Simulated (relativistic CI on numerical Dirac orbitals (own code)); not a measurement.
# Ba XXIII: computed level list

Calculated at this level of theory: Dirac-Coulomb-Breit CI, separate exchange-only KLI orbitals for each configuration, model QED, unscaled Slater integrals (own radial code, finite nucleus).

CI space (outside the closed core [Ar] 3d10): 4s2 4p4, 4s 4p5, 4s2 4p3 4d, 4p6, 4s 4p4 4d, 4s2 4p3 4f, 4s 4p4 4f, 4p5 4d, 4s 4p3 4d2, 4s2 4p2 4d 4f, 4p5 4f, 4s2 4p3 5s, 4s2 4p3 5p, 4p5 5s, 4p4 4d 4f, 4s 4p3 4d 5s, 4s 4p4 5s, 4s2 4p3 5d, 4s 4p3 4f2, 4s2 4p2 4f 5s, 4s 4p4 5p, 4s2 4p3 5f, 4s2 4p3 5g, 4s 4p4 5d, 4s2 4p3 6s, 4s2 4p3 6p, 4p4 4f 5s, 4s2 4p2 4d2, 4s2 4p 4d3, 4s 4p2 4d3, 4s2 4p 4d2 4f, 4s 4p2 4d2 4f, 4s2 4p 4d2 5s, 4p4 4d2, 4p3 4d3, 4p3 4d2 4f, 4p3 4d2 5s, 4s2 4p2 4d 5s, 4s 4p2 4d2 5s, 4s2 4p 4d 4f 5s, 4s 4p2 4d 4f 5s, 4s2 4p 4d 5s2, 4p4 4d 5s, 4p3 4d 4f 5s, 4p3 4d 5s2, 4s2 4p2 5s2, 4s 4p2 4d 5s2, 4s2 4p 4f 5s2, 4s 4p2 4f 5s2. Double excitations out of closed p, d and f shells are left out; levels of such configurations are missing from the list, as are those of other unlisted configurations, and high levels can miss mixing partners. These lack a partner that the ground configuration has and come out too high: 4s2 4p3 5p, 4s2 4p3 5d, 4s 4p4 5p, 4s2 4p3 5f, 4s2 4p3 5g.

The lowest level is 4s2 4p4 3P_2, with 74 % of that term; Hund's rules for 4s2 4p4 give 3P with J = 2, in agreement.

| No. | Configuration | Term | J | E (cm⁻¹) | % | Landé g | jj configuration (%) |
| --- | --- | --- | --- | --- | --- | --- | --- |
| 1 | 4s2 4p4 | 3P | 2 | 0 | 74 | 1.376 | 4p3/2^2 (97) |
| 2 | 4s2 4p4 | 1S | 0 | 44842 | 51 |  | 4p3/2^2 (96) |
| 3 | 4s2 4p4 | 3P | 1 | 149207 | 98 | 1.499 | 4p1/2 4p3/2^3 (98) |
| 4 | 4s2 4p4 | 1D | 2 | 174678 | 74 | 1.121 | 4p1/2 4p3/2^3 (97) |
| 5 | 4s2 4p4 | 3P | 0 | 345821 | 51 |  | 4p3/2^4 (95) |
| 6 | 4s 4p5 | 3P° | 2 | 590410 | 85 | 1.497 | 4s 4p3/2^3 (85) |
| 7 | 4s 4p5 | 3P° | 1 | 638063 | 52 | 1.321 | 4s 4p3/2^3 (66) |
| 8 | 4s2 4p3 4d | 3F° | 2 | 723364 | 32 | 1.056 | 4p3/2 4d3/2 (89) |
| 9 | 4s2 4p3 4d | 5D° | 0 | 725261 | 40 |  | 4p3/2 4d3/2 (62) |
| 10 | 4s2 4p3 4d | 5D° | 3 | 732713 | 35 | 1.248 | 4p3/2 4d3/2 (73) |
| 11 | 4s2 4p3 4d | 5D° | 1 | 748033 | 52 | 1.351 | 4p3/2 4d3/2 (67) |
| 12 | 4s 4p5 | 3P° | 0 | 749649 | 61 |  | 4s 4p1/2 4p3/2^4 (61) |
| 13 | 4s2 4p3 4d | 5D° | 4 | 758776 | 48 | 1.336 | 4p3/2 4d5/2 (89) |
| 14 | 4s2 4p3 4d | 5D° | 2 | 782267 | 38 | 1.309 | 4p3/2 4d5/2 (71) |
| 15 | 4s 4p5 | 1P° | 1 | 790669 | 41 | 1.168 | 4s 4p1/2 4p3/2^4 (58) |
| 16 | 4s2 4p3 4d | 3G° | 3 | 817442 | 31 | 1.083 | 4p3/2 4d5/2 (50) |
| 17 | 4s2 4p3 4d | 3D° | 1 | 842482 | 68 | 0.798 | 4p3/2 4d5/2 (51) |
| 18 | 4s2 4p3 4d | 3F° | 2 | 854919 | 46 | 0.988 | 4p1/2 4p3/2^2 4d3/2 (91) |
| 19 | 4s2 4p3 4d | 1S° | 0 | 858964 | 55 |  | 4p1/2 4p3/2^2 4d3/2 (71) |
| 20 | 4s2 4p3 4d | 3F° | 3 | 868899 | 60 | 1.136 | 4p1/2 4p3/2^2 4d3/2 (77) |
| 21 | 4s2 4p3 4d | 3D° | 1 | 871646 | 74 | 0.698 | 4p1/2 4p3/2^2 4d3/2 (49) |
| 22 | 4s2 4p3 4d | 3D° | 3 | 884299 | 65 | 1.277 | 4p1/2 4p3/2^2 4d5/2 (87) |
| 23 | 4s2 4p3 4d | 3G° | 4 | 889999 | 63 | 1.189 | 4p1/2 4p3/2^2 4d5/2 (60) |
| 24 | 4s2 4p3 4d | 3F° | 4 | 898725 | 51 | 1.181 | 4p1/2 4p3/2^2 4d3/2 (47) |
| 25 | 4s2 4p3 4d | 3F° | 4 | 918667 | 46 | 1.128 | 4p1/2 4p3/2^2 4d5/2 (80) |
| 26 | 4s2 4p3 4d | 3F° | 2 | 923886 | 48 | 0.902 | 4p1/2 4p3/2^2 4d3/2 (83) |
| 27 | 4s2 4p3 4d | 3G° | 5 | 927395 | 98 | 1.198 | 4p1/2 4p3/2^2 4d5/2 (98) |
| 28 | 4s2 4p3 4d | 3P° | 1 | 948314 | 22 | 1.264 | 4p1/2 4p3/2^2 4d5/2 (51) |
| 29 | 4s2 4p3 4d | 3P° | 0 | 959741 | 52 |  | 4p1/2 4p3/2^2 4d5/2 (64) |
| 30 | 4s2 4p3 4d | 3D° | 2 | 968452 | 51 | 1.248 | 4p1/2 4p3/2^2 4d5/2 (90) |
| 31 | 4s2 4p3 4d | 3P° | 2 | 977828 | 42 | 1.188 | 4p1/2 4p3/2^2 4d3/2 (41) |
| 32 | 4s2 4p3 4d | 3F° | 3 | 985834 | 45 | 1.132 | 4p1/2 4p3/2^2 4d5/2 (90) |
| 33 | 4s2 4p3 4d | 3D° | 3 | 992245 | 62 | 1.164 | 4p1/2 4p3/2^2 4d5/2 (42) |
| 34 | 4s2 4p3 4d | 3P° | 1 | 999196 | 53 | 1.292 | 4p1/2 4p3/2^2 4d3/2 (64) |
| 35 | 4s2 4p3 4d | 3D° | 2 | 1002017 | 34 | 1.154 | 4p1/2 4p3/2^2 4d5/2 (48) |
| 36 | 4s2 4p3 4d | 1F° | 3 | 1020136 | 41 | 1.115 | 4p1/2 4p3/2^2 4d3/2 (43) |
| 37 | 4s2 4p3 4d | 3S° | 1 | 1021973 | 56 | 1.579 | 4p1/2 4p3/2^2 4d5/2 (50) |
| 38 | 4s2 4p3 4d | 1P° | 1 | 1055502 | 45 | 0.908 | 4p1/2 4p3/2^2 4d3/2 (59) |
| 39 | 4s2 4p3 4d | 1D° | 2 | 1062547 | 44 | 1.149 | 4p1/2 4p3/2^2 4d5/2 (71) |
| 40 | 4s2 4p3 4d | 3F° | 4 | 1087573 | 56 | 1.208 | 4p3/2^3 4d5/2 (94) |
| 41 | 4s2 4p3 4d | 3P° | 2 | 1099158 | 44 | 1.265 | 4p3/2^3 4d5/2 (90) |
| 42 | 4s2 4p3 4d | 3P° | 0 | 1121210 | 78 |  | 4p3/2^3 4d3/2 (74) |
| 43 | 4s2 4p3 4d | 3P° | 1 | 1129742 | 35 | 1.210 | 4p3/2^3 4d3/2 (64) |
| 44 | 4s2 4p3 4d | 3D° | 3 | 1130950 | 46 | 1.183 | 4p3/2^3 4d5/2 (92) |
| 45 | 4s2 4p3 4d | 3D° | 2 | 1160287 | 46 | 1.059 | 4p3/2^3 4d3/2 (75) |
| 46 | 4s2 4p3 4d | 1F° | 3 | 1170637 | 64 | 1.065 | 4p3/2^3 4d3/2 (65) |
| 47 | 4s2 4p3 4d | 1P° | 1 | 1254589 | 49 | 0.892 | 4p3/2^3 4d5/2 (78) |
| 48 | 4p6 | 1S | 0 | 1259186 | 62 |  | closed (62) |
| 49 | 4s 4p4 4d | 5D | 2 | 1283427 | 56 | 1.483 | 4s 4p3/2^2 4d3/2 (81) |
| 50 | 4s 4p4 4d | 5D | 3 | 1283972 | 63 | 1.442 | 4s 4p3/2^2 4d3/2 (64) |
| 51 | 4s 4p4 4d | 5D | 1 | 1293283 | 44 | 1.681 | 4s 4p3/2^2 4d3/2 (79) |
| 52 | 4s 4p4 4d | 5D | 4 | 1296204 | 57 | 1.425 | 4s 4p3/2^2 4d5/2 (53) |
| 53 | 4s 4p4 4d | 5D | 0 | 1319334 | 52 |  | 4s 4p3/2^2 4d5/2 (38) |
| 54 | 4s 4p4 4d | 5F | 5 | 1330394 | 79 | 1.365 | 4s 4p3/2^2 4d5/2 (91) |
| 55 | 4s 4p4 4d | 3F | 4 | 1345633 | 43 | 1.260 | 4s 4p3/2^2 4d3/2 (51) |
| 56 | 4s 4p4 4d | 5P | 1 | 1357767 | 37 | 1.504 | 4s 4p3/2^2 4d3/2 (62) |
| 57 | 4s 4p4 4d | 5F | 3 | 1373326 | 36 | 1.104 | 4s 4p3/2^2 4d3/2 (53) |
| 58 | 4s 4p4 4d | 5P | 2 | 1373501 | 38 | 1.489 | 4s 4p3/2^2 4d3/2 (45) |
| 59 | 4s 4p4 4d | 5F | 2 | 1378466 | 48 | 1.014 | 4s 4p3/2^2 4d3/2 (60) |
| 60 | 4s 4p4 4d | 5F | 1 | 1382072 | 51 | 0.551 | 4s 4p3/2^2 4d3/2 (56) |
| 61 | 4s 4p4 4d | 3P | 1 | 1396149 | 48 | 1.332 | 4s 4p3/2^2 4d5/2 (59) |
| 62 | 4s 4p4 4d | 3D | 3 | 1412275 | 32 | 1.275 | 4s 4p3/2^2 4d5/2 (76) |
| 63 | 4s 4p4 4d | 3F | 4 | 1412871 | 35 | 1.227 | 4s 4p3/2^2 4d5/2 (58) |
| 64 | 4s 4p4 4d | 3P | 0 | 1413474 | 52 |  | 4s 4p1/2 4p3/2^3 4d3/2 (69) |
| 65 | 4s 4p4 4d | 3D | 2 | 1422412 | 25 | 1.227 | 4s 4p3/2^2 4d5/2 (47) |
| 66 | 4s 4p4 4d | 5P | 3 | 1422535 | 41 | 1.392 | 4s 4p3/2^2 4d5/2 (64) |
| 67 | 4s 4p4 4d | 3D | 1 | 1434190 | 46 | 0.962 | 4s 4p1/2 4p3/2^3 4d3/2 (43) |
| 68 | 4s 4p4 4d | 3G | 3 | 1442976 | 24 | 1.071 | 4s 4p3/2^2 4d3/2 (38) |
| 69 | 4s 4p4 4d | 3F | 2 | 1458699 | 25 | 0.965 | 4s 4p1/2 4p3/2^3 4d3/2 (32) |
| 70 | 4s 4p4 4d | 3F | 2 | 1467049 | 32 | 0.995 | 4s 4p3/2^2 4d5/2 (53) |

Energies count from the lowest computed level; ° marks odd parity. Filled j subshells are mostly left out of the jj labels.

The mean weight of the leading LS term, summed over parents, in these 70 levels is 50 %, and that of the leading jj configuration (from the same eigenvectors) 68 %, so jj coupling describes them better and the LS labels are nominal.

At this charge energies of transitions that change n are usually good to better than 1 %, and those within a shell (Δn = 0) to a few per cent.

LS names give the leading component of a level, which can be under half, so a name can repeat, a term be missing and a line seem to break the LS rules.

The run behind this needed 18 s of wall time on one thread of Intel Xeon 6975P-C (Granite Rapids). The host was shared, so the time is rough.
